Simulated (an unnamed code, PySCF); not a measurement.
C$_{2}$H$_{11}$FOSi$_{3}$ (SMILES C[Si](C)(O)[SiH2][SiH2]F), singlet, geometry from GFN2-xTB, with bond 12-5 at 2.4 times its length. Base run: CASSCF(4,3)/STO-3G in PySCF.

Here is a job for PySCF.
```python
from pyscf import gto, scf, mcscf
import numpy

mol = gto.Mole()
mol.atom = '''
    Si    2.488781    0.294259    0.243908
    F     2.029653    0.436874   -1.317597
    Si    0.490947    0.003954    1.376171
    Si   -1.300010   -0.153111   -0.112114
    C    -2.983858    0.379021    0.592590
    C    -1.412494   -1.932235   -0.801311
    O    -1.063834    0.910610   -1.332873
    H     3.431545   -0.819627    0.160166
    H     3.268811    1.516574    0.423399
    H     0.356596    1.104267    2.350091
    H     0.621534   -1.186450    2.237606
    H    -3.702557   -1.156289    2.570726
    H    -3.761385    0.334605   -0.164065
    H    -2.945105    1.398818    0.961743
    H    -0.477615   -2.229562   -1.269994
    H    -1.627990   -2.653925   -0.019723
    H    -2.193508   -2.019062   -1.552071
    H    -0.283718    0.886161   -1.881783
'''
mol.basis = 'sto-3g'
mol.charge = 0
mol.spin = 0
mol.verbose = 4
mol.build()

mf = scf.RHF(mol)
mf.kernel()
mc = mcscf.CASSCF(mf, 3, 4)
mc.fix_spin_(ss=0.0)
mc.kernel()
occ = numpy.linalg.eigvalsh(mc.fcisolver.make_rdm1(mc.ci, mc.ncas, mc.nelecas))[::-1]
ss = mc.fcisolver.spin_square(mc.ci, mc.ncas, mc.nelecas)[0]
print('natural occupations', occ.round(4), ' <S^2>', round(ss, 4))
```

Programs used: unnamed code, PySCF; a row that names a program was run with it.

The base run was repeated with changes; each row names its change, and settings that it needs were set with it.

```csv
change,ΔE vs base (kcal/mol),natural occupations,<S^2> of the state
base,0.000,2.00 1.31 0.69,0.00
"active space = 6 electrons, 7 orbitals",-14.36,1.98 1.98 1.31 0.69 0.02 0.02 0.00,0.00
start = MP2 natural orbitals,0.000,2.00 1.31 0.69,0.00
"active space = 8 electrons, 7 orbitals",-14.10,2.00 1.98 1.98 1.31 0.69 0.02 0.02,0.00
orbitals = fixed (CASCI); correction = SC-NEVPT2,…,2.00 1.32 0.68,0.00
conv_tol = 1e-5,0.038,2.00 1.31 0.69,0.00
fix_spin_ = off,0.000,2.00 1.31 0.69,0.00
"active space = 4 electrons, 4 orbitals",…,…,0.00
code = unnamed,0.022,-,-
orbitals = fixed (CASCI),…,2.00 1.32 0.68,0.00
"active space = 10 electrons, 8 orbitals",-14.46,2.00 2.00 1.98 1.98 1.31 0.69 0.02 0.02,0.00
```

Q: What belongs in the gaps?

A: 
- orbitals = fixed (CASCI); correction = SC-NEVPT2, ΔE vs base (kcal/mol): -158.9
- active space = 4 electrons, 4 orbitals, ΔE vs base (kcal/mol): -6.21
- active space = 4 electrons, 4 orbitals, natural occupations: 1.98 1.31 0.69 0.02
- orbitals = fixed (CASCI), ΔE vs base (kcal/mol): 4.97

Active orbitals are taken around the Fermi level unless the row says otherwise; CASSCF can end in different local minima, and two programs can end on different orbitals. State-averaged rows give the lowest state.
